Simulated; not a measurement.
Mc, 115 electrons, occupied as [Rn] 5f14 6d10 7s2 7p2 7d1 (a chosen configuration; the ground configuration is not known). Calculated with a radial shooting solver on a logarithmic mesh with Libxc functionals: Dirac Kohn-Sham, PBEsol, spin-unpolarised, spherical densities, finite nucleus; open shells are shared between the two j in proportion to 2j + 1; Fermi nuclear charge, rms radius 6.1 fm (estimated from 0.836 A^(1/3) + 0.57 fm).

Unscreened Slater integrals over Kohn-Sham orbitals (cm^-1). Large and small components are both included.

F0(7d5/2,7d5/2): 22212
F2(7d5/2,7d5/2): 11252
F4(7d5/2,7d5/2): 7238.1
F0(7d5/2,7d3/2): 22831
F2(7d5/2,7d3/2): 11432
G2(7d5/2,7d3/2): 11407
G4(7d5/2,7d3/2): 7313.4
F0(7d5/2,7p3/2): 28769
F2(7d5/2,7p3/2): 8045.8
G1(7d5/2,7p3/2): 5843.2
G3(7d5/2,7p3/2): 3559.9
F0(7d5/2,7p1/2): 29252
G3(7d5/2,7p1/2): 1269.5
F0(7d3/2,7d3/2): 23528
F2(7d3/2,7d3/2): 11709
F0(7d3/2,7p3/2): 30576
F2(7d3/2,7p3/2): 9374.1
G1(7d3/2,7p3/2): 7728.6
G3(7d3/2,7p3/2): 4661.6
F0(7d3/2,7p1/2): 31221
G1(7d3/2,7p1/2): 2876.3
F0(7p3/2,7p3/2): 60345
F2(7p3/2,7p3/2): 32590
F0(7p3/2,7p1/2): 68245
G2(7p3/2,7p1/2): 29789
F0(7p1/2,7p1/2): 82163

Timing: the calculation behind this needed 0.32 s (wall time) on one thread (processor not recorded).
